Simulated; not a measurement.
`COC(O)(O)S` + `C[O][Mo]([OH])([F])([F])([F])[Cl]` → `C[O][Mo]([F])([F])([F])([Cl])[O]C` + `OC(O)(O)S`  (substitution at a C–O bond)

Program: an electronic-structure code. Geometries: PBE0-D4/def2-TZVP. ΔE: electronic, gas phase. CCSD(T)/CBS adds triple-zeta CCSD(T) − MP2 to the extrapolated MP2 energy (def2 sets, frozen cores). Functionals use def2-TZVPP. Elements past krypton have def2 core potentials. For Mo outer-core shells are correlated without core-valence functions, which leaves a few kJ/mol of doubt a bond. One conformer a species, not always the lowest.

```json
{"level": "LDA (SPW92)", "ΔE (kJ/mol)": "-25.2", "difference from CCSD(T)/CBS": "-0.2"}
{"level": "B97M-V", "ΔE (kJ/mol)": "-24.2", "difference from CCSD(T)/CBS": "0.8"}
{"level": "r2SCANh-D4", "ΔE (kJ/mol)": "-25.2", "difference from CCSD(T)/CBS": "-0.2"}
{"level": "BHLYP-D4", "ΔE (kJ/mol)": "-25.5", "difference from CCSD(T)/CBS": "-0.5"}
{"level": "CAM-B3LYP-D4", "ΔE (kJ/mol)": "-24.0", "difference from CCSD(T)/CBS": "1.0"}
{"level": "ωB97M-V", "ΔE (kJ/mol)": "-20.9", "difference from CCSD(T)/CBS": "4.1"}
{"level": "B2PLYP", "ΔE (kJ/mol)": "-27.7", "difference from CCSD(T)/CBS": "-2.7"}
{"level": "PBE-QIDH", "ΔE (kJ/mol)": "-26.2", "difference from CCSD(T)/CBS": "-1.2"}
{"level": "BLYP", "ΔE (kJ/mol)": "-27.0", "difference from CCSD(T)/CBS": "-2.0"}
{"level": "r2SCAN0", "ΔE (kJ/mol)": "-24.8", "difference from CCSD(T)/CBS": "0.2"}
{"level": "CAM-B3LYP", "ΔE (kJ/mol)": "-24.2", "difference from CCSD(T)/CBS": "0.8"}
{"level": "LC-ωPBE", "ΔE (kJ/mol)": "-20.6", "difference from CCSD(T)/CBS": "4.4"}
{"level": "RPA@PBE/def2-TZVPP", "ΔE (kJ/mol)": "-21.4", "difference from CCSD(T)/CBS": "3.6"}
{"level": "SCS-MP2/def2-TZVPP", "ΔE (kJ/mol)": "-27.4", "difference from CCSD(T)/CBS": "-2.4"}
{"level": "CCSD/def2-TZVPP", "ΔE (kJ/mol)": "-23.9", "difference from CCSD(T)/CBS": "1.1"}
{"level": "CCSD(T)/def2-TZVPP", "ΔE (kJ/mol)": "-24.7", "difference from CCSD(T)/CBS": "0.3"}
{"level": "CCSD(T)/CBS", "ΔE (kJ/mol)": "-25.0", "difference from CCSD(T)/CBS": "0"}
```

Largest T1 diagnostic among the species: 0.025, so the coupled-cluster value is less sure than usual.

Leaving LDA and LC-ωPBE aside and taking each functional with its dispersion term where it has one, the values spread over 6.8 kJ/mol, from B2PLYP to ωB97M-V. At CCSD(T), def2-SVP lies −7.5 kJ/mol from the extrapolated value and def2-TZVPP +0.3 kJ/mol.

CCSD(T)/CBS has its own doubt, a few kJ/mol and more with outer-core shells, so smaller differences from it don't rank the levels.

Wall times of runs on species here (9 to 15 atoms): PBE0-D4/def2-TZVPP single point (4 runs), 2.3 to 5.5 s each on 2 to 4 threads, plus one NVIDIA H100 GPU for 2 of the runs; r2SCANh-D4/def2-TZVPP single point (4 runs), 4 to 12 s each on 2 to 4 threads, plus one NVIDIA H100 GPU for 2 of the runs; CAM-B3LYP-D4/def2-TZVPP single point (4 runs), 2.6 to 11 s each on 2 to 4 threads, plus one NVIDIA H100 GPU for 2 of the runs; PBE0-D4/def2-TZVP vibrational analysis (4 runs), 96 s to 5.1 min each on 2 to 4 threads, plus one NVIDIA H100 GPU for 2 of the runs. They ran on various AMD EPYC, Arm Neoverse and Intel Xeon processors. The hosts and some GPUs were shared, and the program was a development build.
